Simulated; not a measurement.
A geometry optimisation was started from the structure below. C3H12Si2 (intended: SMILES CC[Si@H](C)[SiH3]), every atom displaced at random, sigma 0.10 A.

```xyz
17

C     -1.0678     1.8999    -0.2416
C     -1.3970     0.2384     0.0407
Si     0.0455    -0.5038    -0.3854
C      0.0708    -2.2444    -0.0044
Si     2.0356     0.3515     0.7987
H     -0.3926     2.4789     0.0485
H     -2.2228     2.4268    -0.2003
H     -1.0862     2.1693    -1.4784
H     -1.6259     0.3168     1.1569
H     -2.1317    -0.1593    -0.3905
H      0.6738    -0.2429    -1.7805
H     -0.0634    -2.5104     0.8154
H      0.8053    -2.7620    -0.4775
H     -0.7790    -2.5819    -0.6477
H      2.1979     1.5460     0.4140
H      1.7984     0.0064     2.0912
H      3.1393    -0.4293     0.2410
```
Charge 0, spin multiplicity 1.

Does this structure survive relaxation with PBE/def2-TZVP, restricted, and what comes out?

After 12 energy evaluations the energy has fallen by 6.30 eV and the intended bonds are there. The end point (C1): minimum.

Final geometry:
```xyz
17

C     -1.3026     1.9495    -0.3354
C     -1.3486     0.4521    -0.0030
Si     0.2233    -0.5126    -0.4542
C     -0.0021    -2.3616    -0.1264
Si     2.0960     0.2951     0.7289
H     -0.4993     2.4626     0.2140
H     -2.2484     2.4498    -0.0779
H     -1.1215     2.1174    -1.4076
H     -1.5473     0.3028     1.0718
H     -2.1878    -0.0301    -0.5339
H      0.5007    -0.3079    -1.9189
H     -0.1893    -2.5552     0.9398
H      0.8924    -2.9283    -0.4214
H     -0.8560    -2.7536    -0.6989
H      2.3631     1.7440     0.4522
H      1.8967     0.1482     2.2090
H      3.3307    -0.4723     0.3618
```

Bonds are judged by distance (1.2 times the sum of covalent radii, 1.32 for bridging hydrogen, 1.5 where pieces are held stiffly; atoms across a flat four-ring of two O, N, S or halogen bridges, and doubly bridged s-block atoms, are not joined).
